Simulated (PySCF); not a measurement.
# Assigning NMR signals

Geometry:
```json
{"atom": "Sn1", "x (Å)": "-0.349", "y (Å)": "-0.651", "z (Å)": "-1.355"}
{"atom": "C2", "x (Å)": "-1.568", "y (Å)": "0.493", "z (Å)": "-2.722"}
{"atom": "C3", "x (Å)": "0.176", "y (Å)": "-2.574", "z (Å)": "-2.167"}
{"atom": "N4", "x (Å)": "-1.027", "y (Å)": "-0.700", "z (Å)": "0.583"}
{"atom": "C5", "x (Å)": "-2.322", "y (Å)": "-1.046", "z (Å)": "1.097"}
{"atom": "Sn6", "x (Å)": "0.422", "y (Å)": "0.511", "z (Å)": "1.391"}
{"atom": "C7", "x (Å)": "-0.235", "y (Å)": "2.483", "z (Å)": "1.974"}
{"atom": "C8", "x (Å)": "1.607", "y (Å)": "-0.421", "z (Å)": "2.927"}
{"atom": "N9", "x (Å)": "1.214", "y (Å)": "0.366", "z (Å)": "-0.497"}
{"atom": "C10", "x (Å)": "2.300", "y (Å)": "1.081", "z (Å)": "-1.104"}
{"atom": "H11", "x (Å)": "-2.580", "y (Å)": "0.064", "z (Å)": "-2.773"}
{"atom": "H12", "x (Å)": "-1.131", "y (Å)": "0.490", "z (Å)": "-3.731"}
{"atom": "H13", "x (Å)": "-1.637", "y (Å)": "1.529", "z (Å)": "-2.361"}
{"atom": "H14", "x (Å)": "0.692", "y (Å)": "-3.158", "z (Å)": "-1.393"}
{"atom": "H15", "x (Å)": "0.841", "y (Å)": "-2.452", "z (Å)": "-3.034"}
{"atom": "H16", "x (Å)": "-0.727", "y (Å)": "-3.113", "z (Å)": "-2.488"}
{"atom": "H17", "x (Å)": "-2.724", "y (Å)": "-1.958", "z (Å)": "0.616"}
{"atom": "H18", "x (Å)": "-3.100", "y (Å)": "-0.261", "z (Å)": "0.974"}
{"atom": "H19", "x (Å)": "-2.286", "y (Å)": "-1.277", "z (Å)": "2.178"}
{"atom": "H20", "x (Å)": "-0.755", "y (Å)": "2.448", "z (Å)": "2.942"}
{"atom": "H21", "x (Å)": "0.631", "y (Å)": "3.156", "z (Å)": "2.066"}
{"atom": "H22", "x (Å)": "-0.918", "y (Å)": "2.880", "z (Å)": "1.210"}
{"atom": "H23", "x (Å)": "2.432", "y (Å)": "0.239", "z (Å)": "3.233"}
{"atom": "H24", "x (Å)": "0.984", "y (Å)": "-0.641", "z (Å)": "3.806"}
{"atom": "H25", "x (Å)": "2.019", "y (Å)": "-1.360", "z (Å)": "2.532"}
{"atom": "H26", "x (Å)": "2.039", "y (Å)": "2.093", "z (Å)": "-1.485"}
{"atom": "H27", "x (Å)": "3.143", "y (Å)": "1.225", "z (Å)": "-0.401"}
{"atom": "H28", "x (Å)": "2.729", "y (Å)": "0.530", "z (Å)": "-1.963"}
```

All values are calculated (PySCF): B3LYP/pcSseg-1 (def2-TZVP on Sn) with gauge-including orbitals, coordinates at the PBE0-D3(BJ)/def2-SVP level. Averaged over atoms made equivalent by symmetry, fast rotation or ring inversion, no solvent, one conformer, scalar relativity only through the core potential.

References, each an isolated molecule treated in the same way: TMS for $^{13}$C and $^{1}$H.

Problem. Assign these signals to the numbered atoms. $^{13}$C{$^{1}$H} NMR (computed): δ 39.0 (CH3), -1.0 (CH3).

Solution. 
```tsv
δ (ppm)	atoms	environment	reason
39.0	C5/C10	carbon bonded to N, 3 H	–
-1.0	C2/C3/C7/C8	carbon bonded to Sn, 3 H	–
```

Problem. Assign these signals to the numbered atoms. $^{1}$H NMR (500 MHz, computed): δ 3.03 (s, 6H), 0.38 (s, 12H).

Solution. 
3.03 → H17/H18/H19/H26/H27/H28, hydrogen on a carbon bonded to N
0.38 → H11/H12/H13/H14/H15/H16/H20/H21/H22/H23/H24/H25, hydrogen on a carbon bonded to Sn

Sn is described by an effective core potential, so it has no shielding of its own here; spin–orbit effects on the atoms bonded to it, which can be large, are absent, and the values of these neighbours are rough. Shifts are as computed, not scaled to solution data. Of 1313 compounds with measured shifts, 239 miss one by over three times the rms of a fit or turn the order of signals round; such compounds aren't used in these exercises. Multiplicities follow the n + 1 count of equivalent neighbours, as no J values were calculated; m marks all less simple cases, F and P coupling included.

Run time: the B3LYP/pcSseg-1 Sn:def2-TZVP NMR shielding run behind this (28 atoms in its input) took 58 s of wall time on 2 threads of Intel Xeon 6975P-C, with a peak memory of 2.5 GiB. The host was shared, so the time is rough.
